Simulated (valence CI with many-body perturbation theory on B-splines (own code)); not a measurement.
Forbidden lines of Fm68+

Level of theory: valence CI with perturbative core correlation (CI+MBPT): four valence electrons over a frozen Dirac-Fock core [Ar] 3d10, a basis of 11 s, 11 p, 10 d, 8 f, 5 g, 2 h functions for each j, with the one-electron correlation potential Σ1 (screened to all orders), the two-electron term Σ2, the three-electron term Σ3, Breit, model QED; selected single and double excitations, second order for the rest, scaled by the run's own slope (own B-spline code, finite nucleus).

The last digits are not significant, and no measured levels were compared; by estimate large intervals hold to a few tenths of a per cent, small ones and those within an open d or f shell to about a per cent. Among the levels kept, up to 610 cm⁻¹ of a level comes from second order outside the variational space, and about a tenth of that is noise between levels of different J, which matters for small intervals.

Lines 1 to 16 of 16 in falling wavelength, among levels below 15401 × 10³ cm⁻¹, chosen from the decays that carry over 1 % of a level's rate. Wavelengths and rates use the calculated energies. Electric multipoles are in the length gauge, E1 and E2 with the static RPA response of the core. S is in atomic units (e²a₀⁴ for E2 and M2, e²a₀⁶ for E3), for M1 in squared Bohr magnetons. Weak lines are less certain than strong ones. Lines between different terms over intervals too small for the method are left out, as are lines whose strength nearly cancels. The highest levels of a list are the least certain.

Levels are named by their leading jj configuration (3d3/2^4 stands for four electrons in 3d with j = 3/2), which in mixed levels can hold well under half, so a name can repeat and another be missing. Letters in brackets count levels of one name in rising energy.

| λ vac (Å) | Upper | Lower | Type | A (s⁻¹) | S (a.u.) |
| --- | --- | --- | --- | --- | --- |
| 26.96 | (4s 4p1/2 4p3/2 4d5/2) J=4 [a] | (4s 4p1/2^2 4d5/2) J=3 | M1 | 5.30e+08 | 3.46e+00 |
| 25.83 | (4s^2 4p3/2 4d5/2) J=4 | (4s^2 4p1/2 4d5/2) J=3 | M1 | 5.17e+08 | 2.98e+00 |
| 25.83 | (4s^2 4p3/2 4d5/2) J=4 | (4s^2 4p1/2 4d5/2) J=3 | E2 | 3.80e+07 | 3.51e-03 |
| 25.73 | (4s^2 4p3/2 4d5/2) J=4 | (4s^2 4p1/2 4d5/2) J=2 | E2 | 6.84e+07 | 6.20e-03 |
| 25.41 | (4s^2 4p1/2 4p3/2) J=1 | (4s^2 4p1/2^2) J=0 | M1 | 6.75e+08 | 1.23e+00 |
| 25.15 | (4s^2 4p3/2^2) J=2 | (4s^2 4p1/2 4p3/2) J=2 | M1 | 5.20e+08 | 1.53e+00 |
| 25.15 | (4s^2 4p3/2^2) J=2 | (4s^2 4p1/2 4p3/2) J=2 | E2 | 1.70e+08 | 7.64e-03 |
| 25.08 | (4s^2 4p1/2 4p3/2) J=2 | (4s^2 4p1/2^2) J=0 | E2 | 9.65e+07 | 4.28e-03 |
| 24.83 | (4s^2 4p3/2^2) J=2 | (4s^2 4p1/2 4p3/2) J=1 | M1 | 5.24e+08 | 1.49e+00 |
| 24.83 | (4s^2 4p3/2^2) J=2 | (4s^2 4p1/2 4p3/2) J=1 | E2 | 7.47e+07 | 3.15e-03 |
| 24.45 | (4s^2 4p3/2^2) J=0 | (4s^2 4p1/2 4p3/2) J=2 | E2 | 2.74e+08 | 2.14e-03 |
| 24.15 | (4s^2 4p3/2^2) J=0 | (4s^2 4p1/2 4p3/2) J=1 | M1 | 1.12e+09 | 5.85e-01 |
| 13.65 | (4s 4p1/2 4p3/2 4d3/2) J=4 | (4s^2 4p1/2 4p3/2) J=2 | E2 | 1.72e+09 | 6.54e-03 |
| 13.52 | (4s 4p1/2^2 4d3/2) J=2 | (4s^2 4p1/2^2) J=0 | E2 | 2.00e+09 | 4.03e-03 |
| 13.49 | (4p1/2^2 4d3/2^2) J=2 | (4s 4p1/2^2 4d3/2) J=2 | E2 | 4.29e+09 | 8.55e-03 |
| 13.27 | (4p1/2^2 4d3/2^2) J=0 | (4s 4p1/2^2 4d3/2) J=2 | E2 | 6.72e+09 | 2.47e-03 |

Timing: the calculation behind this took 2.6 min of wall time on one thread of Arm Neoverse V1. The host was shared with other jobs.
